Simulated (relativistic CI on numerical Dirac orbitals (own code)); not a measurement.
## One change at a time: Ra⁶⁸⁺

Base calculation: Dirac-Coulomb-Breit CI, separate exchange-only KLI orbitals for each configuration, model QED, unscaled Slater integrals.

Configurations in the expansion (outside the closed core [Ne]): 3s²3p⁶3d², 3s²3p⁵3d³, 3s3p⁶3d³, 3s²3p⁶3d4s, 3s²3p⁶3d4p, 3s²3p⁶3d4d, 3s²3p⁵3d²4s, 3s²3p⁶3d4f, 3s²3p⁵3d²4p, 3s²3p⁵3d²4d, 3s²3p⁶4s², 3s3p⁶3d²4s, 3s²3p⁶4s4p, 3p⁶3d³4p, 3s3p⁶3d²4p, 3s²3p⁶3d5s, 3s²3p⁶3d5d, 3s²3p⁶3d5g, 3p⁶3d⁴, 3p⁵3d⁵, 3p⁵3d⁴4s, 3p⁶3d³4s, 3p⁵3d³4s², 3s²3p⁶4s4d, 3s²3p⁵4s²4d, 3s²3p⁶4p², 3s²3p⁵4s4p², 3s3p⁶3d4s², 3s3p⁶4s²4p, 3s3p⁶4s²4d. Double excitations out of closed p, d and f shells are left out; levels of such configurations are missing from the list, as are those of other unlisted configurations, and high levels can miss mixing partners. These lack a partner that the ground configuration has and come out too high: 3s²3p⁵3d²4p, 3s²3p⁵3d²4d.

The lowest level and the first level of each name with at least 55 % of one term (blank where a level has no safe partner in the second run):

```tsv
Level	Base (eV)	Shift (eV)
3s²3p⁶3d² ³F2	0.000	0.000
3s²3p⁶3d² ³P0	31.262	-1.739
3s²3p⁶3d² ³F3	165.938	+3.682
3s²3p⁶3d² ¹G4	183.417	+5.159
3s²3p⁶3d² ³P1	186.145	+1.843
3s²3p⁶3d² ³F4	341.906	+7.669
3s²3p⁶3d² ¹S0	384.538	+4.321
3s²3p⁵3d³ ³I°7	685.043	+14.294
3s²3p⁵3d³ ³P°1	688.208	+8.166
```

At this charge energies of transitions that change n are usually good to better than 1 %, and those within a shell (Δn = 0) to a few per cent.

Task: One thing was changed in a second run, which moved the levels as shown. Which?
A. configuration mixing switched off
B. non-relativistic limit
C. Breit term removed
D. QED terms removed

Result: C. Breit term removed. The Breit term mainly narrows fine-structure intervals, so removing it widens them.

LS names give the leading component of a level, which can be under half, so a name can repeat, a term be missing and a line seem to break the LS rules.

Run times: of two timed runs behind this, the shorter needed 1.9 s of wall time and the longer 4.6 s, on one thread of Arm Neoverse N1. The hosts were shared, so the times are rough.
